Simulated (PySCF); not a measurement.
## ThO(NH): one run

ThO(NH) (singlet). PySCF 2.14.0, RKS B3LYP, Th Stuttgart RSC 1997 with ECP60, O def2-SVP, N def2-SVP, H def2-SVP; non-relativistic Hamiltonian with scalar-relativistic core potentials where named; density fitting; no spin-orbit coupling. Purpose: singlet excitations, Tamm-Dancoff B3LYP.

```python
mol = gto.M(atom='''
Th    -0.72098    -0.00113     0.00284
O      0.60122     0.00094     1.36334
N      0.01693     0.00003    -1.84899
H      0.61431     0.00097    -2.67837''',
    basis={'Th': 'Stuttgart RSC 1997', 'O': 'def2-SVP', 'N': 'def2-SVP', 'H': 'def2-SVP'},
    ecp={'Th': 'Stuttgart RSC 1997'},
    charge=0, spin=0)
mf = dft.RKS(mol, xc='B3LYP')
mf.grids.atom_grid = (50, 194)  # f atoms: unpruned, at least (60, 302)
mf = mf.density_fit()  # fitting sets: Th AutoAux, O def2-universal-JKFIT, N def2-universal-JKFIT, H def2-universal-JKFIT
mf.conv_tol = 1e-08; mf.max_cycle = 55
mf.kernel(dm0)  # dm0: converged density of the relaxed state
td = mf.TDA(); td.nstates = 8; td.kernel()
```

Run from Python with OMP_NUM_THREADS=2; the lines above give its settings. Where DIIS fails, smearing, a level shift and second-order steps follow.
It took 59 s on 2 threads of Intel(R) Xeon(R) Platinum 8375C CPU @ 2.90GHz (Ice Lake) (shared host), from an already converged density.

(1) Where do the frontier levels lie, over both spins?

(2) What does the SCF print?

(3) What are the Mulliken charges and spins?

(4) Which singlet excitations follow (Tamm-Dancoff, 8 states)?

The geometry was relaxed with r2SCAN (Th Stuttgart RSC 1997 with ECP60, O def2-SVP, N def2-SVP, H def2-SVP).

## Answers

(1) HOMO -5.62 eV, LUMO -2.45 eV. 

(2) 
```
init E= -538.260376715571
cycle= 1 E= -538.261605801245  delta_E= -0.00123  |g|= 0.0599  |ddm|= 1.89
cycle= 2 E= -538.255643221944  delta_E= 0.00596  |g|= 0.18  |ddm|=  0.2
cycle= 3 E= -538.262373289743  delta_E= -0.00673  |g|= 0.00719  |ddm|= 0.141
cycle= 4 E= -538.262380052053  delta_E= -6.76e-06  |g|= 0.00324  |ddm|= 0.0122
...
cycle= 7 E= -538.262382056519  delta_E= -2.43e-08  |g|= 5.4e-05  |ddm|= 0.00204
cycle= 8 E= -538.262382057198  delta_E= -6.79e-10  |g|= 1.7e-05  |ddm|= 0.000105
Extra cycle  E= -538.26238205719  delta_E= 8.53e-12  |g|= 2.03e-05  |ddm|= 8.8e-05
converged SCF energy = -538.26238205719
```

(3) 
```
atom  charge (e)  spin (e)
 Th1       0.845     0.000
  O2      -0.471     0.000
  N3      -0.472     0.000
  H4       0.097     0.000
```

(4) 
```json
{"state": "1", "eV": "2.14", "oscillator strength": "0.0044"}
{"state": "2", "eV": "2.59", "oscillator strength": "0.0031"}
{"state": "3", "eV": "3.62", "oscillator strength": "0.0004"}
{"state": "4", "eV": "3.62", "oscillator strength": "0.0004"}
{"state": "5", "eV": "3.73", "oscillator strength": "0.0130"}
{"state": "6", "eV": "4.00", "oscillator strength": "0.0191"}
{"state": "7", "eV": "4.16", "oscillator strength": "0.0019"}
{"state": "8", "eV": "4.18", "oscillator strength": "0.0238"}
```
Functionals without range separation put charge-transfer states too low; the basis has no diffuse functions.
